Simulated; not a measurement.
Species: Am II. Configuration: [Rn] 5f7 7p1 (not the ground configuration). All-electron calculation, scalar-relativistic Kohn-Sham, PBE, spin-unpolarised, spherical densities, point nucleus. Program: a radial shooting solver on a logarithmic mesh with Libxc functionals.

Radial electron density D(r) = 4 pi r^2 rho(r):

r (bohr),D(r) (e/bohr)
0.001197,33.07
0.001661,48.42
0.002306,68.43
0.003201,92.13
0.004444,116.1
0.006169,133.8
0.008563,138.5
0.01189,129.4
0.0165,121.1
0.02291,137.0
0.0318,174.7
0.04379,186.8
0.06079,156.9
0.08439,158.1
0.1172,182.1
0.1626,133.2
0.2258,119.9
0.3134,125.9
0.4351,64.04
0.6039,43.88
0.8384,32.49
1.164,17.35
1.616,9.864
2.225,3.671
3.089,0.7821
4.288,0.3249
5.952,0.1804
8.262,0.03673
11.47,0.001866

D(r) has 4 maxima, at r = 0.00803, 0.0404, 0.113, 0.278 bohr, and minima at 0.0164, 0.0713, 0.199 bohr, inside which lie 1.83, 10.80, 30.13 electrons.

Time and hardware: the calculation behind this needed 0.22 s of wall time on one thread (processor not recorded).
